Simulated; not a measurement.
The numbers below are computed, except where a source is named.
All-electron atom: Rn44+ in [Ar] 3d10 4p6 4d6 4f2 (not the ground configuration).

Level of theory: Dirac Kohn-Sham, PBE, spin-unpolarised, spherical densities, finite nucleus; open shells fill j = l - 1/2 first; Fermi nuclear charge, rms radius 5.6915 fm (a radial shooting solver on a logarithmic mesh with Libxc functionals).

Energy parts (hartree):
| part | energy |
|---|---|
| total | -22284.5370 |
| kinetic | 26594.0065 |
| electron-nucleus | -53484.4727 |
| Hartree | 4945.0846 |
| exchange-correlation | -339.1554 |

Orbitals (lengths in bohr, moments of r in powers of bohr):
| orbital | occ. | eigenvalue (hartree) | <r> |
|---|---|---|---|
| 1s1/2 | 2 | -3691.187 | 0.01505 |
| 2s1/2 | 2 | -733.6405 | 0.06250 |
| 2p1/2 | 2 | -709.2268 | 0.05100 |
| 2p3/2 | 4 | -608.0253 | 0.06041 |
| 3s1/2 | 2 | -235.1269 | 0.1612 |
| 3p1/2 | 2 | -224.1518 | 0.1518 |
| 3p3/2 | 4 | -200.7794 | 0.1682 |
| 3d3/2 | 4 | -183.1080 | 0.1455 |
| 3d5/2 | 6 | -178.1852 | 0.1504 |
| 4s1/2 | 0 | -104.3679 | 0.3302 |
| 4p1/2 | 2 | -99.50259 | 0.3262 |
| 4p3/2 | 4 | -92.22370 | 0.3515 |
| 4d3/2 | 4 | -84.52025 | 0.3399 |
| 4d5/2 | 2 | -83.01199 | 0.3469 |
| 4f5/2 | 2 | -73.81596 | 0.3174 |
| 4f7/2 | 0 | -73.36771 | 0.3204 |
| 5p1/2 | 0 | -56.13488 | 0.5778 |
| 5p3/2 | 0 | -53.09828 | 0.6111 |
| 5d3/2 | 0 | -49.45934 | 0.6120 |
| 5d5/2 | 0 | -48.81301 | 0.6209 |
| 5f5/2 | 0 | -44.69545 | 0.6080 |
| 5f7/2 | 0 | -44.49445 | 0.6115 |

The highest occupied level is 4f5/2 at -2008.6 eV. The configuration is held as typed, so some empty levels lie below it. The density falls to 0.001 e/bohr^3 at r = 0.96 bohr. Summed over all electrons, <r^2> = 2.370 bohr^2, which gives a Langevin (diamagnetic) susceptibility term of -1.88 x 10^-6 cm^3/mol. The electron density at the nucleus is 3.725e+06 e/bohr^3.

The run behind this needed 0.14 s of wall time on one thread (processor not recorded).
